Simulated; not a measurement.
**Which is lower?**

The two ends of one reaction step of CH5Cl2NSi, closed shell (PBE0-D4/def2-TZVP).

A:

| atom | x (Å) | y (Å) | z (Å) |
| --- | --- | --- | --- |
| Si1 | -0.3051 | -1.1888 | -0.5117 |
| Cl2 | 1.3367 | -2.3055 | 0.0302 |
| Cl3 | -0.7684 | -1.6558 | -2.4439 |
| H4 | -1.3833 | -1.6032 | 0.4035 |
| N5 | -0.0640 | 0.4814 | -0.4401 |
| C6 | 0.1879 | 1.1905 | 0.7998 |
| H7 | 0.2763 | 0.9485 | -1.2659 |
| H8 | 1.2538 | 1.2659 | 1.0413 |
| H9 | -0.3009 | 0.6690 | 1.6266 |
| H10 | -0.2333 | 2.1980 | 0.7601 |

B:

```xyz
10
angstrom
Si -0.1343 -1.7979 -0.1789
Cl 1.9714 -1.5494 -0.5258
Cl -0.8406 -1.9082 -2.2040
H -1.3438 0.3796 -0.4790
N -0.3648 0.2060 -0.2656
C 0.0526 0.9172 0.9508
H 0.1727 0.5115 -1.0746
H 1.1128 0.7276 1.1125
H -0.5068 0.5228 1.7990
H -0.1194 1.9908 0.8654
```

Computed with an electronic-structure code (basis: def2-TZVPP); correlated methods freeze the cores. B3LYP uses VWN-RPA correlation.

Q: Which structure is lower at CCSD(T), and by how much? (Judge from chemistry; the value comes from the calculation.)

A: Computed: A, by 100.4 kJ/mol (electronic energy, against the other). By their contacts, A is CH₅Cl₂NSi ([CH3][NH][SiH]([Cl])[Cl]) and B is CH₅Cl₂NSi ([CH3][NH2][Si]([Cl])[Cl]).

All methods give the same order:

```
      method  E(B) − E(A) (kJ/mol)
       SPW92                  80.1
      PBE-D4                  80.1
     BLYP-D4                  79.1
   r2SCAN-D4                 104.2
      B97M-V                  99.2
     PBE0-D4                  94.1
    B3LYP-D4                  91.9
  r2SCAN0-D4                 108.6
    BHLYP-D4                 106.9
CAM-B3LYP-D4                 102.9
     wB97X-V                 107.3
     wB97M-V                  91.4
      B2PLYP                 101.9
    PBE-QIDH                 109.0
  RPA on PBE                  94.2
          HF                 127.4
         MP2                 109.7
        CCSD                 104.7
     CCSD(T)                 100.4
```

T1 diagnostic: at most 0.011.

Labels in which every atom is bracketed show which atoms are joined, not bond orders.

For scale, one of the runs: CCSD(T)/def2-TZVPP, 258 basis functions, launched by `dft run in.yaml --threads 8 --pin off --events-out ev --progress --plain --max-ram 19148MiB`. Time: 24 s of wall clock on 8 CPU threads of an AMD EPYC 9R45; the host was shared. Peak host memory: 5.6 GiB.
